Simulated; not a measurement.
Numerical settings for the dubnium ion Db2+, [Rn] 5f14 6d2 7s1. Calculated with a radial shooting solver on a logarithmic mesh with Libxc functionals: scalar-relativistic Kohn-Sham, LDA (Slater exchange, Perdew-Wang correlation), spin-polarised, spherical densities, finite nucleus; open shells are filled with parallel spins first (spin-orbit coupling, left out, can overturn this in heavy ions); Fermi nuclear charge, rms radius 5.96 fm (estimated from 0.836 A^(1/3) + 0.57 fm). The defaults (mesh step 0.008 in ln r, mesh end at 40 bohr or more with all orbitals vanishing there, Anderson mixing 0.5 over 9 steps, residual threshold near 1e-9 with the energy settled to 1e-9 hartree or 1e-11 of itself, here a cap of 61 iterations) give E = -39428.731 hartree and 6d at -19.682 eV in 15 iterations. Times are rough (one thread of a shared host). Changes against that run (0 stands for a change within the tolerance of the run):

| setting | iterations | converged | E (mhartree) | e(6d) (meV) | CPU (s) |
|---|---|---|---|---|---|
| mesh step in ln r 0.003 | 15 | yes | 0 | 0 | 1.2 |
| mesh step in ln r 0.012 | 15 | yes | 0 | 0 | 0.32 |
| mesh step in ln r 0.12 | 2 | no | diverged | - | 0.01 |
| mesh end (bohr) 5 | 15 | yes | +40.1 | +815 | 0.43 |
| mesh end (bohr) 2 | 14 | level above zero | +1.43e+04 | +7.34e+04 | 0.35 |
| residual threshold 0.1 | 11 | yes | 0 | +0.142 | 0.39 |
| residual threshold 1e-05 | 11 | yes | 0 | +0.142 | 0.38 |
| mixing 0.01 | 24 | yes | 0 | 0 | 0.73 |
| linear mixing, mixing 0.8 | 61 | no | +3.57e+04 | -6.62e+04 | 2.9 |
| linear mixing, mixing 0.5 | 30 | yes | 0 | 0 | 0.73 |
| mixing history 2 | 22 | yes | 0 | 0 | 0.6 |
| iteration cap 3 | 3 | no | -1.06e+03 | -874 | 0.13 |

Settled on a wrong energy, with an occupied level pushed above zero by the early mesh end: mesh end (bohr) 2 (+14.3 hartree). Apart from these: settings that end as converged yet miss the energy by more than 1 mhartree: mesh end (bohr) 5 (+0.0401 hartree). A mesh that ends early acts as a hard wall.

Hardware used for the timed runs behind this: one thread of Arm Neoverse N1. The machines were shared with other jobs.
